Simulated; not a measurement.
Values are calculated unless marked as measured or tabulated.
Pu II, 93 electrons, occupied as [Rn] 5f6 6d1 (not the ground configuration). Code: a radial shooting solver on a logarithmic mesh with Libxc functionals. Model: scalar-relativistic Kohn-Sham, PBEsol, spin-polarised, spherical densities, finite nucleus; open shells are filled with parallel spins first (spin-orbit coupling, left out, can overturn this in heavy ions); Fermi nuclear charge, rms radius 5.8948 fm.

X-ray form factor f0, the Fourier transform of the density (f0(0) = 93):

sin(theta)/lambda (1/angstrom),f0 (electrons)
0.05,91.765
0.1,88.509
0.15,84.117
0.2,79.337
0.25,74.638
0.3,70.266
0.4,62.729
0.5,56.549
0.6,51.311
0.8,42.824
1,36.373
1.25,30.162
1.5,25.188
2,18.205

Cost: the calculation behind this took 0.36 s of wall time on one thread (processor not recorded).
